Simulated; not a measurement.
A set of 12 reactions (ligand exchange), with CCSD(T)/CBS values in kJ/mol:

```tsv
reaction	ΔE
`O[SiH2]C[Si](O)(F)F` + `[OH][AlH2]` → `O[SiH2][O][AlH2]` + `C[Si](O)(F)F`	-116.7
`[F][GeH2][C](F)(F)F` + `N=C[SiH3]` → `[F][GeH2]/[N]=C/[SiH3]` + `FC(F)F`	-64.3
`BS[SiH2]BC` + `[F][Al]([F])[SH]` → `B[S][Al]([F])[F]` + `CB[SiH2]S`	-3.5
`[SiH3][S][AlH][SH]` + `[NH2][Al]([NH2])[F]` → `[NH2][Al]([F])[NH][SiH3]` + `[SH][AlH][SH]`	5.0
`[SiH3]/C=C\CCl` + `S[SiH]1CO1` → `[SiH3]S[SiH]1CO1` + `C=CCCl`	-67.1
`[AlH2]/[CH]=[CH]/[SnH3]` + `O[SiH2][SiH3]` → `[SiH3][SiH2][O][SnH3]` + `C=[CH][AlH2]`	-59.6
`CB(F)BCl` + `CC(=O)O` → `CC(=O)OBCl` + `CBF`	-131.5
`O[AsH][GeH3]` + `NC(=O)S` → `O=C(S)[NH][GeH3]` + `O[AsH2]`	5.4
`[CH3][AlH][AlH][F]` + `BO` → `B[O][AlH][CH3]` + `[F][AlH2]`	-142.8
`[OH][Al]([SiH3])[Cl]` + `B[SiH2]CS` → `B[SiH2]CS[SiH3]` + `[OH][AlH][Cl]`	-44.9
`[SiH3]C#C[SiH2]Cl` + PH₃ → `P[SiH2]Cl` + `C#C[SiH3]`	16.5
`[F][Ge]([F])([F])[F]` + H₂S → `[F][Ge]([F])([F])[SH]` + H–F	-2.5
```

Gas-phase electronic energies from the program, PBE0-D4/def2-TZVP geometries. CBS: MP2 limit from def2 TZ/QZ plus the TZ coupled-cluster correction, frozen cores. This one scheme is used for every species. Double bonds are as drawn, so ΔE can hold a change between cis and trans. Functionals use def2-TZVPP. B3LYP here is the variant with VWN-RPA as its local correlation; programs differ in this. Elements past krypton have def2 core potentials. For As, Ge, Sn outer-core shells are correlated without core-valence functions, which leaves a few kJ/mol of doubt a bond. Scalar relativity is left out up to krypton. One conformer a species, not always the lowest. Close contacts that the SMILES don't draw, and that count in the energies: H···Al 1.92 Å in `B[S][Al]([F])[F]`.

Problem. Give the mean, mean absolute and largest difference (level minus CCSD(T)/CBS, kJ/mol) for: PBE-D4, PBE0-D4, B3LYP-D4, ωB97X-V, ωB97M-V, PBE, r2SCAN, HF/def2-TZVPP, MP2/def2-TZVPP, SCS-MP2/def2-TZVPP, CCSD/def2-TZVPP, SCS-MP2/def2-QZVPP, HF/CBS(def2), MP2/CBS(def2). (Estimate.)

Solution. The calculation gave: 
```
             level  mean  mean absolute  largest
            PBE-D4   7.8            9.8     21.6
           PBE0-D4   5.0            6.7     16.5
          B3LYP-D4   1.7            3.2      9.9
           ωB97X-V   1.7            2.6      9.2
           ωB97M-V   0.4            3.3     -9.6
               PBE   8.1            9.4     22.7
            r2SCAN   1.8            3.1      8.7
     HF/def2-TZVPP  -4.3           13.3    -30.4
    MP2/def2-TZVPP  -1.7            5.0    -10.6
SCS-MP2/def2-TZVPP  -1.8            6.3     13.4
   CCSD/def2-TZVPP   0.9            4.1     12.9
SCS-MP2/def2-QZVPP  -2.6            5.9    -11.8
      HF/CBS(def2)  -5.0           14.4    -33.0
     MP2/CBS(def2)  -2.9            4.4    -12.0
```

The largest T1 diagnostic in the set is 0.015, for `NC(=O)S` (customary mark 0.02).

CCSD(T)/CBS is a level of theory with its own doubt, and the functionals carry their triple-zeta basis error, so these figures describe this set and don't rank the functionals.

Wall-clock times of runs on species here (2 to 14 atoms): PBE-D4/def2-TZVPP single point (48 runs), 0.2 to 6.5 s each on 2 to 4 threads, plus one NVIDIA H100 GPU for one of the runs; B3LYP-D4/def2-TZVPP single point (48 runs), 0.25 to 11 s each on 2 to 4 threads, plus one NVIDIA H100 GPU for one of the runs; wB97X-V/def2-TZVPP single point (48 runs), 0.4 to 17 s each on 2 to 4 threads, plus one NVIDIA H100 GPU for one of the runs; CCSD(T)/def2-QZVPP single point (13 runs), 0.75 s to 3.2 min each on 2 to 4 threads, plus one NVIDIA H100 GPU for 5 of the runs; PBE0-D4/def2-TZVP relaxation (48 runs), 0.6 s to 5.4 min each on 2 to 4 threads, plus one NVIDIA H100 GPU for one of the runs; PBE0-D4/def2-TZVP vibrational analysis (41 runs), 1.2 s to 5.9 min each on 2 to 4 threads. They ran on various AMD EPYC, Arm Neoverse and Intel Xeon processors (where recorded). Some hosts and some GPUs were shared, and the program was a development build.
